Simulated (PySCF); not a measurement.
SMILES CSc1ccc(C#N)cc1 (GFN2-xTB optimised geometry):

```
17

C     -2.614    -2.429     0.021
S     -0.837    -2.801     0.001
C     -0.063    -1.221     0.000
C     -0.753    -0.013    -0.001
C     -0.055     1.178    -0.001
C      1.340     1.179     0.000
C      2.046     2.400     0.001
N      2.618     3.394     0.002
C      2.032    -0.036     0.000
C      1.333    -1.221     0.000
H     -2.891    -1.882    -0.875
H     -2.869    -1.876     0.920
H     -3.111    -3.394     0.030
H     -1.830     0.013    -0.002
H     -0.589     2.117    -0.002
H      3.111    -0.037     0.001
H      1.855    -2.166     0.000
```

Computed with PySCF with PBE0/def2-SVP.

**Question.** What are the frontier orbital energies and the dipole moment?

**Answer.** HOMO-2 -8.52 eV, HOMO-1 -8.11 eV, HOMO -6.53 eV, LUMO -1.37 eV, LUMO+1 -0.79 eV; dipole moment 5.25 D.

On the same geometry PBE/def2-SVP run with PySCF 2.14.0 gives HOMO-2 -7.24 eV, HOMO-1 -7.00 eV, HOMO -5.49 eV, LUMO -2.11 eV, LUMO+1 -1.65 eV; dipole moment 5.33 D.

Meta-Löwdin charges at PBE0/def2-SVP: C1 -0.35, S2 0.10, C3 -0.05, C4 -0.13, C5 -0.08, C6 -0.04, C7 0.10, N8 -0.22, C9 -0.08, C10 -0.12, H11 0.12, H12 0.12, H13 0.14, H14 0.11, H15 0.12, H16 0.13, H17 0.12.
